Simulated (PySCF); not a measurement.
Screening by computed properties: pick the candidate that meets the target.

Species are written as SMILES; each is one conformer at its optimised geometry, gas phase, non-relativistic unless stated. Electronic properties by PySCF.

Dipoles, sizes and rotational constants follow the conformer. The torsions of the flexible species, by atom-mapped SMILES:
- `[PH2:1][PH2:2]`: H–P1–P2–H 180°, H–P1–P2–H 87°
- `[OH:1][CH:2]([C:3]([F:4])([F:5])[F:6])[C:7]([F:8])([F:9])[F:10]`: O1–C2–C3–F4 -166°, O1–C2–C7–F8 -175°, H–O1–C2–C3 56°

The conformers of `Cl[C@@H]1C[SiH2]O[Si@H]1Cl`, `Cl[C@@H]1[C@H]2C[SiH2][C@]1(Cl)C2` and `C[C@@H]1[SiH2][C@H](Cl)C=C1Cl` aren't listed.

(1) Wanted: HOMO–LUMO gap between 11.3 eV and 12.5 eV (wB97X-D/def2-SVPD) and lowest singlet excitation above 6.3 eV (TDDFT wB97X-D/def2-SVPD), at GFN2-xTB geometries. Which candidate meets both?
A. `Cl[C@@H]1[C@H]2C[SiH2][C@]1(Cl)C2` (C5H8Cl2Si)
B. `OC(C(F)(F)F)C(F)(F)F` (C3H2F6O)
C. `Cl[C@@H]1C[SiH2]O[Si@H]1Cl` (C2H6Cl2OSi2)
D. `PP` (P2H4)

(2) Wanted: HOMO energy below -11 eV (wB97X-D/def2-SVPD) and lowest triplet excitation (Tamm–Dancoff) above 4.5 eV (TDA wB97X-D/def2-SVPD), at GFN2-xTB geometries. Which candidate meets both?
A. `Cl[C@@H]1C[SiH2]O[Si@H]1Cl` (C2H6Cl2OSi2)
B. `OC(C(F)(F)F)C(F)(F)F` (C3H2F6O)
C. `PP` (P2H4)
D. `[C@@H]1(C(Cl)=C[C@H]([SiH2]1)Cl)C` (C5H8Cl2Si)

Results:

(1) C. Computed values:
```csv
species,HOMO–LUMO gap,lowest singlet excitation
PP (P2H4),10.38 eV,6.01 eV
Cl[C@@H]1[C@H]2C[SiH2][C@]1(Cl)C2 (C5H8Cl2Si),10.93 eV,6.68 eV
Cl[C@@H]1C[SiH2]O[Si@H]1Cl (C2H6Cl2OSi2),11.69 eV,6.83 eV
OC(C(F)(F)F)C(F)(F)F (C3H2F6O),13.27 eV,8.25 eV
```

(2) B. Computed values:
```csv
species,HOMO energy,lowest triplet excitation (Tamm–Dancoff)
OC(C(F)(F)F)C(F)(F)F (C3H2F6O),-11.61 eV,7.87 eV
Cl[C@@H]1C[SiH2]O[Si@H]1Cl (C2H6Cl2OSi2),-10.02 eV,6.15 eV
[C@@H]1(C(Cl)=C[C@H]([SiH2]1)Cl)C (C5H8Cl2Si),-9.20 eV,4.12 eV
PP (P2H4),-8.58 eV,4.86 eV
```

Cost: 5 timed runs behind this (TDDFT wB97X-D/def2-SVPD; inputs of 6 to 16 atoms) took 2.2 s to 1.9 min of wall time each (median 75 s), on one thread of various Arm Neoverse processors (where recorded). Some hosts were shared, so the times are rough.
